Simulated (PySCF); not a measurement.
From one molecule to another.

First species: C5H7NO2S.
Cartesian coordinates in Å at the GFN2-xTB level; atoms count from 1:
```
atom  x, y, z in Å
C1    -2.7638   -0.3089    0.6895
S2    -1.9226   -1.1365   -0.7411
O3    -2.2680   -0.3548   -1.9261
C4    -0.2763   -0.5609   -0.2735
C5     0.5799    0.2742   -0.9258
C6     1.7696    0.3052   -0.1434
N7     2.9378    0.9674   -0.4681
C8     1.5344   -0.5253    0.9196
O9     0.2904   -1.0629    0.8384
H10   -2.5836    0.7588    0.6372
H11   -3.8268   -0.5118    0.6103
H12   -2.3648   -0.7326    1.6037
H13    0.3817    0.7967   -1.8381
H14    3.5580    1.1372    0.3082
H15    2.8076    1.7744   -1.0582
H16    2.1390   -0.8112    1.7559
```

Second species: C₈H₈F (charge +1).
InChI=1S/C8H8F/c1-7-4-2-3-5-8(7)6-9/h2-6H,1H3/q+1

Levels: B3LYP/def2-SVPD for HOMO energy, LUMO energy, HOMO–LUMO gap, static isotropic polarisability and electronic spatial extent ⟨r²⟩ about the centre of nuclear charge; TDDFT B3LYP/def2-SVPD for lowest singlet excitation; TDA B3LYP/def2-SVPD for lowest triplet excitation (Tamm–Dancoff); GFN2-xTB for rotational constant A and rotational constant C. Geometries: GFN2-xTB. Each species is one conformer at its optimised geometry, gas phase, non-relativistic unless stated; the electronic structure was computed with PySCF and density fitting.

The conformers computed, where there is a choice (atom-mapped SMILES and torsion angles):
- `[CH3:1][S@@:2](=[O:3])[c:4]1[cH:5][c:6]([NH2:7])[cH:8][o:9]1`: C1–S2–C4–C5 -116°, H–N7–C6–C5 161°, H–N7–C6–C5 27°
- `[CH3:1][c:2]1[cH:3][cH:4][cH:5][cH:6][c:7]1[CH+:8][F:9]`: C6–C7–C8–F9 0°

Values for the first species:

* HOMO energy: -5.88 eV
* LUMO energy: -0.66 eV
* HOMO–LUMO gap: 5.22 eV
* Lowest singlet excitation: 4.70 eV
* Lowest triplet excitation (Tamm–Dancoff): 3.46 eV
* Static isotropic polarisability: 97.4 au
* Electronic spatial extent ⟨r²⟩ about the centre of nuclear charge: 1541 bohr²
* Rotational constant A: 3.360 GHz
* Rotational constant C: 0.738 GHz

(1) Estimate the same properties for the second species, and the change in each.

Results:

(1) 
| property | first | second | second less first |
| --- | --- | --- | --- |
| HOMO energy | -5.88 eV | -12.25 eV | -6.37 eV |
| LUMO energy | -0.66 eV | -8.75 eV | -8.09 eV |
| HOMO–LUMO gap | 5.22 eV | 3.50 eV | -1.72 eV |
| lowest singlet excitation | 4.70 eV | 2.89 eV | -1.81 eV |
| lowest triplet excitation (Tamm–Dancoff) | 3.46 eV | 2.01 eV | -1.45 eV |
| static isotropic polarisability | 97.4 au | 91.9 au | -5.5 au |
| electronic spatial extent ⟨r²⟩ about the centre of nuclear charge | 1541 bohr² | 1161 bohr² | -380 bohr² |
| rotational constant A | 3.360 GHz | 2.444 GHz | -0.916 GHz |
| rotational constant C | 0.738 GHz | 0.938 GHz | +0.200 GHz |

On the first: The polarisability is 14.44 Å³ as a volume (1 au = 0.148185 Å³), or 1.28 au for each of the 76 electrons. No computed singlet falls in the visible range (750 to 380 nm, 1.65 to 3.26 eV); S1 lies 1.44 eV above its blue end.

On the second: S1 lies 0.61 eV below the HOMO–LUMO gap; its leading configuration is HOMO→LUMO, weight 0.99. 1 of the 8 computed singlets lies in the visible range (750 to 380 nm, 1.65 to 3.26 eV), with an oscillator strength of 0.039.

Timing: of two timed runs behind this (TDDFT B3LYP/def2-SVPD; inputs of 16 to 17 atoms), the shorter took 38 s of wall time and the longer 63 s, on one thread (processor not recorded).
